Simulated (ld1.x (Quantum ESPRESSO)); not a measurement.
## Scattering properties, PAW potential for arsenic (As)

```json
{
 "Element": "As (Z = 33)",
 "Generator": "ld1.x (Quantum ESPRESSO) 7.5",
 "Type": "PAW",
 "Functional": "PBEsol",
 "Relativity": "fully relativistic",
 "Frozen core": "[Ar] 3d10",
 "Valence charge": "5",
 "Reference configuration": "4s2 4p3",
 "Partial waves": "4s (bound): rcut 1.45, rcutus 1.70 bohr; 4s channel at -0.55 Ry: rcut 1.45, rcutus 1.70 bohr; 4p (bound): rcut 1.20, rcutus 1.40 bohr; 4p channel at 0.75 Ry: rcut 1.20, rcutus 1.40 bohr; 4d channel at 0.05 Ry: rc 1.90 bohr",
 "Local potential": "the d channel",
 "Core correction": "Bessel-smoothed model core, default radius (core density twice the valence density)",
 "Augmentation charge": "PSQ, radius 1.30 bohr"
}
```

Open shells are filled in proportion to 2j + 1 (rel_dist='average').

The phase is arctan(r·u′/u) with u = r·R(r), unwrapped; energies in Ry, scanned from -3 to 5 Ry. A pole is an energy at which the radial function vanishes at the test radius. The pseudo phase is shifted by a multiple of π to meet the all-electron one at the reference energy, and phase errors are pseudo minus all-electron; the curves can meet again beyond the range given. Levels narrower than the energy grid can be missing from the lists of poles.

```tsv
channel	radius (bohr)	reference energy (Ry)	poles, all-electron	poles, pseudo	unbroken range about the reference energy with phases within 0.05 rad	phase error 1 Ry above the reference energy (rad)
s	2.06	-1.07	1.17	1.17, 3.85	below 3.7	-0.000
p1/2	2.06	-0.40	2.61	2.61	the whole range	+0.000
p3/2	2.06	-0.38	2.74	2.74	the whole range	+0.000
d3/2	2.06	0.05	-2.96	3.34	-2.5 to 1.0	-0.064
d5/2	2.06	0.05	-2.91	3.34	-2.5 to 0.9	-0.078
```

The ghost test of this file was not conclusive.

Phases in the p1/2 channel:

| E (Ry) | all-electron | pseudo |
| --- | --- | --- |
| -3.00 | 1.217 | 1.217 |
| -2.76 | 1.193 | 1.193 |
| -2.52 | 1.165 | 1.165 |
| -2.28 | 1.131 | 1.131 |
| -2.04 | 1.089 | 1.089 |
| -1.80 | 1.034 | 1.034 |
| -1.56 | 0.961 | 0.961 |
| -1.32 | 0.861 | 0.861 |
| -1.08 | 0.718 | 0.718 |
| -0.84 | 0.506 | 0.506 |
| -0.60 | 0.198 | 0.198 |
| -0.36 | -0.192 | -0.192 |
| -0.12 | -0.571 | -0.571 |
| 0.12 | -0.859 | -0.859 |
| 0.36 | -1.055 | -1.055 |
| 0.60 | -1.189 | -1.189 |
| 0.84 | -1.283 | -1.283 |
| 1.08 | -1.353 | -1.353 |
| 1.32 | -1.407 | -1.407 |
| 1.56 | -1.450 | -1.450 |
| 1.80 | -1.485 | -1.485 |
| 2.04 | -1.514 | -1.514 |
| 2.28 | -1.540 | -1.540 |
| 2.52 | -1.563 | -1.563 |
| 2.76 | -1.583 | -1.583 |
| 3.00 | -1.602 | -1.602 |
| 3.24 | -1.620 | -1.620 |
| 3.48 | -1.637 | -1.637 |
| 3.72 | -1.653 | -1.653 |
| 3.96 | -1.670 | -1.670 |
| 4.20 | -1.686 | -1.686 |
| 4.44 | -1.703 | -1.703 |
| 4.68 | -1.721 | -1.721 |
| 4.92 | -1.739 | -1.739 |

Timing: the calculation behind this took 1.2 s of wall time on one thread (processor not recorded).
